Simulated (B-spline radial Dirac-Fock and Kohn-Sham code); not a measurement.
## Form factor and incoherent scattering function of No³⁰⁺

System: No³⁰⁺, configuration [Xe] 4f14 5d4.

Calculated with a radial atomic solver, using relativistic Hartree-Fock (Dirac-Fock) wave functions, averaged over the configuration. f₀ is the Fourier transform of the spherical electron density, S the Waller-Hartree incoherent function, and s = sin θ/λ.

```tsv
s (Å⁻¹)	f₀	S
0	72.000	0.000
0.04	71.905	0.079
0.05	71.852	0.123
0.06	71.787	0.177
0.08	71.621	0.313
0.1	71.410	0.486
0.13	71.009	0.813
0.16	70.509	1.216
0.2	69.696	1.859
0.25	68.464	2.812
0.31	66.703	4.126
0.39	63.965	6.072
0.49	60.110	8.650
0.61	55.192	11.758
0.76	49.134	15.506
0.96	41.937	20.184
1.2	35.017	25.165
1.5	28.500	30.252
1.87	22.577	35.328
2.35	17.458	40.974
2.94	14.034	46.894
3.67	11.554	52.480
4.6	8.872	57.139
```

f₀ starts at the number of electrons, 72, and has fallen to half at s ≈ 1.17 Å⁻¹. The sum of ⟨r²⟩ over the electrons is 8.068 bohr².
